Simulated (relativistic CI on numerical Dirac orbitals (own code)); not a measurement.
# Energy levels of Cf LXXXIX

These numbers are calculated, not measured: Dirac-Coulomb-Breit CI, KLI orbitals optimised for each configuration, QED by a radiative potential, unscaled Slater integrals (own radial code, finite nucleus).

CI space (outside the closed core 1s2): 2s2.2p6, 2s2.2p5.3s, 2s2.2p5.3p, 2s2.2p5.3d, 2s.2p6.3s, 2s.2p6.3p, 2s.2p6.3d, 2s2.2p5.4s, 2s2.2p5.4p, 2s2.2p5.4d, 2s2.2p5.4f, 2s2.2p4.3s2, 2s2.2p4.3s.3p, 2s2.2p4.3s.3d, 2s2.2p4.3p2, 2s2.2p4.3p.3d. Levels of other configurations are missing.

| No. | Configuration | Term | J | E (eV) | % | Landé g | Lifetime (s) |
| --- | --- | --- | --- | --- | --- | --- | --- |
| 1 | 2s2.2p6 | 1S | 0 | 0.0 | 100 |  |  |
| 2 | 2s2.2p5.3s | 3P° | 2 | 14481.1 | 100 | 1.443 | 1.65e-11 |
| 3 | 2s2.2p5.3s | 1P° | 1 | 14494.3 | 67 | 1.097 | 1.49e-15 |
| 4 | 2s2.2p5.3p | 3D | 2 | 14720.9 | 50 | 1.109 | 1.95e-13 |
| 5 | 2s2.2p5.3p | 3P | 1 | 14721.3 | 50 | 1.437 | 1.33e-12 |
| 6 | 2s2.2p5.3p | 3D | 3 | 16228.4 | 100 | 1.288 | 3.39e-14 |
| 7 | 2s2.2p5.3p | 1P | 1 | 16230.0 | 56 | 1.283 | 3.44e-14 |
| 8 | 2s2.2p5.3p | 3P | 2 | 16248.9 | 67 | 1.288 | 2.80e-14 |
| 9 | 2s2.2p5.3p | 1S | 0 | 16336.0 | 65 |  | 2.83e-14 |
| 10 | 2s2.2p5.3d | 3P° | 0 | 16457.3 | 100 |  | 4.82e-14 |
| 11 | 2s2.2p5.3d | 3F° | 3 | 16465.9 | 54 | 1.021 | 4.75e-14 |
| 12 | 2s2.2p5.3d | 3P° | 1 | 16470.2 | 59 | 1.065 | 1.60e-15 |
| 13 | 2s2.2p5.3d | 3D° | 2 | 16481.1 | 54 | 1.025 | 4.62e-14 |
| 14 | 2s2.2p5.3d | 3F° | 4 | 16776.2 | 100 | 1.211 | 1.18e-12 |
| 15 | 2s2.2p5.3d | 1D° | 2 | 16788.3 | 47 | 1.180 | 4.53e-13 |
| 16 | 2s2.2p5.3d | 3D° | 3 | 16802.0 | 71 | 1.202 | 1.11e-12 |
| 17 | 2s2.2p5.3d | 1P° | 1 | 16840.0 | 62 | 1.061 | 1.10e-16 |
| 18 | 2s2.2p5.3s | 3P° | 0 | 19851.4 | 100 |  | 6.40e-13 |
| 19 | 2s2.2p5.3s | 3P° | 1 | 19854.2 | 66 | 1.266 | 6.01e-15 |
| 20 | 2s2.2p5.3p | 3D | 1 | 20077.5 | 74 | 0.599 | 6.56e-13 |
| 21 | 2s2.2p5.3p | 3P | 0 | 20161.9 | 65 |  | 2.33e-13 |
| 22 | 2s.2p6.3s | 3S | 1 | 20623.3 | 100 | 1.933 | 2.48e-15 |
| 23 | 2s.2p6.3s | 1S | 0 | 20684.3 | 100 |  | 2.63e-15 |
| 24 | 2s.2p6.3p | 3P° | 1 | 20864.0 | 67 | 1.267 | 4.56e-16 |
| 25 | 2s.2p6.3p | 3P° | 0 | 20867.5 | 100 |  | 2.52e-15 |
| 26 | 2s2.2p5.4s | 3P° | 2 | 21183.2 | 100 | 1.447 | 3.21e-15 |
| 27 | 2s2.2p5.4s | 1P° | 1 | 21188.1 | 67 | 1.092 | 1.92e-15 |
| 28 | 2s2.2p5.4p | 3D | 2 | 21280.3 | 50 | 1.113 | 2.70e-15 |
| 29 | 2s2.2p5.4p | 3P | 1 | 21280.8 | 50 | 1.431 | 2.77e-15 |
| 30 | 2s2.2p5.3p | 3D | 2 | 21604.7 | 50 | 1.122 | 2.62e-14 |
| 31 | 2s2.2p5.3p | 3P | 1 | 21606.5 | 50 | 1.490 | 3.03e-14 |
| 32 | 2s2.2p5.3d | 3F° | 2 | 21839.5 | 75 | 0.722 | 4.32e-14 |
| 33 | 2s2.2p5.3d | 3D° | 1 | 21865.6 | 49 | 0.826 | 1.79e-16 |
| 34 | 2s2.2p5.4p | 3D | 3 | 21898.5 | 100 | 1.294 | 7.21e-15 |
| 35 | 2s2.2p5.4p | 1P | 1 | 21899.7 | 56 | 1.289 | 7.32e-15 |
| 36 | 2s2.2p5.4p | 3P | 2 | 21906.4 | 67 | 1.294 | 7.13e-15 |
| 37 | 2s2.2p5.4p | 1S | 0 | 21936.2 | 66 |  | 7.08e-15 |
| 38 | 2s2.2p5.4d | 3P° | 0 | 21985.8 | 100 |  | 2.60e-15 |
| 39 | 2s2.2p5.4d | 3F° | 3 | 21988.4 | 53 | 1.027 | 2.57e-15 |
| 40 | 2s2.2p5.4d | 3P° | 1 | 21990.3 | 58 | 1.062 | 1.78e-15 |
| 41 | 2s2.2p5.4d | 3D° | 2 | 21994.1 | 54 | 1.031 | 2.59e-15 |
| 42 | 2s2.2p5.4d | 3F° | 4 | 22122.8 | 100 | 1.218 | 2.28e-15 |
| 43 | 2s2.2p5.4d | 1D° | 2 | 22126.1 | 46 | 1.191 | 2.35e-15 |
| 44 | 2s2.2p5.4d | 3D° | 3 | 22132.4 | 71 | 1.210 | 2.28e-15 |
| 45 | 2s2.2p5.4d | 1P° | 1 | 22147.2 | 62 | 1.087 | 2.31e-16 |

Energies count from the lowest computed level; ° marks odd parity; lifetimes are radiative, by E1, M1, E2, M2 decay to levels of this space only.

The mean weight of the leading LS term, summed over parents, in these 45 levels is 71 %, and that of the leading jj configuration (from the same eigenvectors) 100 %, so jj coupling describes them better and the LS labels are nominal.

At this charge energies of transitions that change n are usually good to better than 1 %, and those within a shell (Δn = 0) to a few per cent.

LS names give the leading component of a level, which can be under half, so a name can repeat, a term be missing and a line seem to break the LS rules.

Time and hardware: the run behind this needed 0.84 s of wall time on one thread (processor not recorded).
